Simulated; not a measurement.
`CC(C)CB(Cl)Cl` + `OB(O)[TeH]` → `CC(C)[Te]B(O)O` + `CB(Cl)Cl`  (substitution at a C–C bond)

Isolated molecules relaxed with PBE0-D4/def2-TZVP; ΔE leaves out vibrations. CCSD(T)/CBS is the MP2 limit (def2-TZVPP, def2-QZVPP) plus CCSD(T) − MP2 in def2-TZVPP, frozen cores. DFT in def2-TZVPP. def2 core potentials past Kr. For Te outer-core shells are correlated without core-valence functions, which leaves a few kJ/mol of doubt a bond. One conformer a species, not always the lowest.

`CC(C)CB(Cl)Cl`:

Cartesian coordinates in Å:
```
C 0.405 -1.793 0.277
C -0.268 -0.466 -0.040
C -0.970 0.093 1.189
C 0.744 0.540 -0.590
B 0.199 1.861 -1.205
Cl 1.188 3.305 -1.240
Cl -1.380 1.952 -1.960
H 0.880 -2.222 -0.609
H -0.318 -2.520 0.657
H 1.178 -1.664 1.041
H -1.025 -0.643 -0.813
H -1.494 1.026 0.967
H -0.246 0.297 1.986
H -1.704 -0.615 1.581
H 1.498 0.775 0.170
H 1.314 0.074 -1.411
```

`OB(O)[TeH]`:

Cartesian coordinates in Å:
```
O -0.336 1.191 -0.742
B 0.090 0.369 0.244
O 0.541 0.957 1.378
Te 0.070 -1.829 0.058
H -0.648 0.742 -1.528
H 0.840 0.361 2.065
H -0.557 -1.790 -1.475
```

`CC(C)[Te]B(O)O`:

```xyz
16

C     1.208   -1.106    0.139
C     0.650    0.217    0.615
C     1.173    0.618    1.979
Te   -1.524    0.172    0.695
B    -1.829    0.241   -1.458
O    -3.066    0.210   -2.032
O    -0.738    0.326   -2.262
H     0.840   -1.363   -0.854
H     2.303   -1.047    0.089
H     0.947   -1.916    0.825
H     0.858    0.999   -0.117
H     2.266    0.673    1.954
H     0.902   -0.117    2.743
H     0.792    1.591    2.295
H    -3.798    0.145   -1.416
H    -0.983    0.358   -3.194
```

`CB(Cl)Cl`:

Cartesian coordinates in Å:
```
C 0.625 0.362 -0.228
B -0.643 -0.369 0.285
Cl -2.169 0.473 0.459
Cl -0.614 -2.079 0.663
H 0.636 0.283 -1.323
H 0.619 1.427 0.011
H 1.547 -0.097 0.131
```

```json
{"level": "LDA (SPW92)", "ΔE (kJ/mol)": "-9.5"}
{"level": "PBE0-D4", "ΔE (kJ/mol)": "-15.3"}
{"level": "PBE-QIDH", "ΔE (kJ/mol)": "-16.1"}
{"level": "BHLYP", "ΔE (kJ/mol)": "-13.5"}
{"level": "CAM-B3LYP", "ΔE (kJ/mol)": "-12.3"}
{"level": "CCSD(T)/def2-SVP", "ΔE (kJ/mol)": "-3.3"}
{"level": "SCS-MP2/def2-TZVPP", "ΔE (kJ/mol)": "-21.6"}
{"level": "CCSD/CBS(def2)", "ΔE (kJ/mol)": "-19.0"}
```

**Question.** What does CCSD(T)/CBS give? (An estimate is asked.)

**Answer.** The program gave: -21.6 kJ/mol. The listed levels differ from it by 12.1, 6.3, 5.5, 8.1, 9.3, 18.3, 0.0, 2.6 kJ/mol.

Largest T1 diagnostic among the species: 0.012.

Leaving LDA and LC-ωPBE aside and taking each functional with its dispersion term where it has one, the values, not all of them listed here, spread over 11.4 kJ/mol, from BLYP-D4 to ωB97X-V. LDA lies +9.2 kJ/mol from PBE without D4. From PBE to PBE0 (25 % exact exchange), in def2-TZVPP and without D4, ΔE moves by +3.9 kJ/mol. In def2-TZVPP, CCSD(T) changes the Hartree–Fock value by −8.1 kJ/mol (the triples alone add −2.6 kJ/mol) and MP2 changes it by −15.2 kJ/mol.

CCSD(T)/CBS has its own doubt, a few kJ/mol and more with outer-core shells, so smaller differences from it don't rank the levels.

Wall times of runs on species here (7 to 16 atoms): BLYP-D4/def2-TZVPP single point (4 runs), 1.1 to 3.7 s each on 2 to 4 threads, plus one NVIDIA H100 GPU for 2 of the runs; LC-wPBE/def2-TZVPP single point (3 runs), 1.5 to 3.5 s each on 2 to 4 threads, plus one NVIDIA H100 GPU for 2 of the runs; CCSD(T)/def2-SVP single point (4 runs), 1.1 to 5.5 s each on 2 to 4 threads, plus one NVIDIA H100 GPU for 2 of the runs; MP2/def2-QZVPP single point (4 runs), 4.5 to 17 s each on 2 to 4 threads, plus one NVIDIA H100 GPU for 2 of the runs; CCSD(T)/def2-TZVPP single point (4 runs), 13 s to 1.8 min each on 2 to 4 threads, plus one NVIDIA H100 GPU for 2 of the runs; PBE0-D4/def2-TZVP vibrational analysis (4 runs), 52 s to 2.9 min each on 2 to 4 threads, plus one NVIDIA H100 GPU for 2 of the runs. They ran on AMD EPYC 7R13 or Arm Neoverse V1 (where recorded). Some hosts and some GPUs were shared, and the program was a development build.
